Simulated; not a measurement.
The numbers below are computed, except where a source is named.
Ru III, 42 electrons, occupied as [Kr] 4d6.

Level of theory: Dirac Kohn-Sham, LDA (Slater exchange, Perdew-Zunger correlation), spin-unpolarised, spherical densities, finite nucleus; open shells fill j = l - 1/2 first; Fermi nuclear charge, rms radius 4.4809 fm (a radial shooting solver on a logarithmic mesh with Libxc functionals).

Energy parts (eV):
| part | energy |
|---|---|
| total | -123160.171 |
| kinetic | 128124.728 |
| electron-nucleus | -297225.939 |
| Hartree | 49438.451 |
| exchange-correlation | -3497.411 |

Orbitals (lengths in bohr, moments of r in powers of bohr):
orbital,occ.,eigenvalue (eV),<r^4>,<1/r>,small-component weight
1s1/2,2,-21916.51,5.930e-06,45.83,2.58e-02
2s1/2,2,-3168.641,0.001079,10.48,5.33e-03
2p1/2,2,-2931.416,0.0007094,10.47,5.35e-03
2p3/2,4,-2800.706,0.0008031,9.916,5.16e-03
3s1/2,2,-574.1781,0.05357,3.619,1.45e-03
3p1/2,2,-482.0511,0.05430,3.524,1.40e-03
3p3/2,4,-459.8582,0.06012,3.390,1.35e-03
3d3/2,4,-296.1133,0.05870,3.215,1.24e-03
3d5/2,6,-291.7847,0.06065,3.181,1.22e-03
4s1/2,2,-96.4495,2.064,1.359,3.53e-04
4p1/2,2,-68.8168,3.036,1.239,3.02e-04
4p3/2,4,-65.3439,3.393,1.197,2.88e-04
4d3/2,4,-24.5312,14.33,0.8791,1.66e-04
4d5/2,2,-24.1561,14.95,0.8690,1.62e-04
5s1/2,0,-19.3639,101.4,0.4750,5.76e-05
5p1/2,0,-13.8459,201.0,0.3999,4.25e-05
5p3/2,0,-13.4678,219.1,0.3905,4.11e-05
5d3/2,0,-6.7484,1257,0.2607,2.22e-05
5d5/2,0,-6.7093,1287,0.2593,2.21e-05
4f5/2,0,-4.0149,4464,0.1775,7.00e-06
4f7/2,0,-4.0147,4465,0.1775,6.99e-06

The highest occupied level is 4d5/2 at -24.156 eV. The density falls to 0.001 e/bohr^3 at r = 3.49 bohr. The electron density at the nucleus is 1.096e+05 e/bohr^3. For comparison, the ionisation energy in NIST's Atomic Spectra Database is 28.470 eV (semi-empirical). In exact Kohn-Sham theory the highest level is minus the ionisation energy, but local and semilocal functionals leave it too shallow, through self-interaction and a potential that decays too fast; potentials with the right tail come closer. Summed over all electrons, <r^2> = 31.11 bohr^2, which gives a Langevin (diamagnetic) susceptibility term of -24.6 x 10^-6 cm^3/mol.

Beside tabulated values, note that spin-unpolarised runs miss the spin-polarisation part of the exchange energy of open shells.

Time and hardware: the run behind this took 0.17 s of wall time on one thread (processor not recorded).
